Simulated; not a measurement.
Problem. Valence configurations of Cm (all share [Rn]). Method: Dirac Kohn-Sham, PBEsol, spin-unpolarised, spherical densities, finite nucleus; open shells are shared between the two j in proportion to 2j + 1; Fermi nuclear charge, rms radius 5.8153 fm; computed with a radial shooting solver on a logarithmic mesh with Libxc functionals. Order these by energy: 5f7.5 6d1 7s1.5; 5f8 6d1 7s1; 5f7 6d1.5 7s1.5; 5f7.5 6d1.5 7s1; 5f7.5 7s2 7p0.5; 5f7 7s2 7p1; 5f7 6d0.5 7s2 7p0.5; 5f7 6d1 7s2; 5f7 6d1.5 7s0.5 7p1; 5f7 6d1 7s1 7p1.

Solution. From the lowest, in eV above it: 5f7.5 7s2 7p0.5 0.000; 5f7.5 6d1 7s1.5 0.999; 5f8 6d1 7s1 1.229; 5f7 6d1 7s2 1.596; 5f7 6d0.5 7s2 7p0.5 2.147; 5f7.5 6d1.5 7s1 2.367; 5f7 6d1.5 7s1.5 2.856; 5f7 7s2 7p1 2.916; 5f7 6d1 7s1 7p1 5.091; 5f7 6d1.5 7s0.5 7p1 6.245. NIST lists [Rn] 5f7 6d1 7s2 as the ground configuration; this level of theory puts 5f7.5 7s2 7p0.5 lower, by 1.596 eV. The energies are those of spherical spin-averaged densities, not of single terms.

Run times: 10 timed runs behind this took 0.2 to 0.23 s of wall time each (median 0.21 s), on one thread (processor not recorded).
